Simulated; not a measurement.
trans-MnF2(en)2 (C₄H₁₆F₂MnN₄), relaxed as a quartet with UKS r2SCAN-D4/def2-SVP, starting from the r2SCAN-D4/def2-SVP geometry of the neutral sextet. Force threshold 0.03 eV/Å.

The charge 0 quartet is spin-contaminated (final ⟨S²⟩ up to 4.16, 3.75 for a pure state). The name describes the sextet; other states may take another shape. At r2SCAN-D4/def2-SVP a sextet of charge 0 lies 1.39 eV below the quartet, each at its own geometry.

Start:

```xyz
27

Mn    0.049    0.181   -0.151
F    -1.879    0.442   -0.546
F     2.017    0.100    0.086
N     0.285   -0.328   -2.382
C     1.258   -1.420   -2.448
C     0.824   -2.577   -1.555
N     0.646   -2.120   -0.182
H    -0.657   -0.615   -2.659
H     0.557    0.445   -2.988
H     1.424   -1.804   -3.474
H     2.206   -1.014   -2.058
H    -0.136   -2.987   -1.923
H     1.575   -3.388   -1.662
H     1.512   -1.660    0.154
H     0.381   -2.882    0.439
N    -1.108    0.052    1.924
C    -1.102    1.350    2.590
C    -1.025    2.472    1.561
N     0.157    2.311    0.712
H    -1.878    0.012    1.233
H    -1.184   -0.714    2.591
H    -1.995    1.531    3.224
H    -0.223    1.404    3.260
H    -1.899    2.394    0.892
H    -1.062    3.445    2.091
H     1.031    2.303    1.244
H     0.226    3.065    0.029
```

```csv
step,energy (eV),largest force component (eV/Å),SCF passes
1,-47101.9133,0.874,67
2,-47102.0206,0.523,41
3,-47102.0745,0.135,41
4,-47102.0817,0.083,40
5,-47102.0856,0.052,40
6,-47102.0876,0.042,41
7,-47102.0893,0.048,41
8,-47102.0900,0.033,43
9,-47102.0902,0.013,42
```

Force components are those of the run's own axes.

End:

```xyz
27

Mn    0.022    0.101   -0.084
F    -1.807    0.159   -0.508
F     1.852    0.051    0.331
N     0.393   -0.221   -2.262
C     1.310   -1.349   -2.407
C     0.787   -2.552   -1.631
N     0.529   -2.172   -0.249
H    -0.557   -0.439   -2.574
H     0.715    0.589   -2.790
H     1.489   -1.652   -3.459
H     2.272   -1.032   -1.968
H    -0.163   -2.895   -2.083
H     1.513   -3.384   -1.750
H     1.389   -1.845    0.211
H     0.118   -2.935    0.286
N    -0.996    0.077    2.019
C    -1.043    1.416    2.591
C    -1.062    2.453    1.473
N     0.060    2.232    0.563
H    -1.821   -0.102    1.430
H    -0.921   -0.641    2.737
H    -1.916    1.603    3.252
H    -0.139    1.563    3.211
H    -1.982    2.318    0.877
H    -1.084    3.466    1.925
H     0.966    2.261    1.037
H     0.077    2.929   -0.179
```

By distances, no bond broke or formed. The bond that changes most is Mn1–F2, from 1.98 to 1.88 Å (atoms count from 1).

No frequencies were taken in this run, so the end may be a saddle point.

Run time 69 s (2 threads of AMD EPYC 7R13 on a shared host and a share (18 GiB) of an NVIDIA H100 80GB HBM3), peak host memory 0.97 GiB.
